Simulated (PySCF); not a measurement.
The same groups moved round the core (furan fluoro+boryl). Isolated molecules, 0 K electronic values unless said otherwise. One relaxed conformer stands for each flexible species; it need not be the lowest. Strings in code marks are SMILES.

Computed with PySCF with B3LYP-D3(BJ)/def2-TZVP // B3LYP-D3(BJ)/def2-SVP. All candidates: neutral, multiplicity 1. B3LYP has the VWN-RPA correlation part, as in Gaussian. Delta-SCF ions had no search for a lower state. Excitations are Tamm–Dancoff values on a coarser integration grid. The basis has no diffuse functions, so Rydberg states are missing or too high.

| Item | Result |
|---|---|
| LUMO | -2.22 eV |
| vertical ionisation energy (Delta-SCF) | 9.40 eV |
| brightest of the four lowest singlets (TDA) | 5.20 eV |

**Question.** Say which member has these values.
A. `Bc1ccoc1F`
B. `Bc1cocc1F`
C. `Bc1coc(F)c1`
D. `Bc1occc1F`

**Answer.** D, `Bc1occc1F`. The others give `Bc1coc(F)c1`: -2.13 eV, 9.13 eV, 6.09 eV; `Bc1cocc1F`: -2.13 eV, 9.26 eV, 5.94 eV; `Bc1ccoc1F`: -1.94 eV, 9.15 eV, 6.15 eV
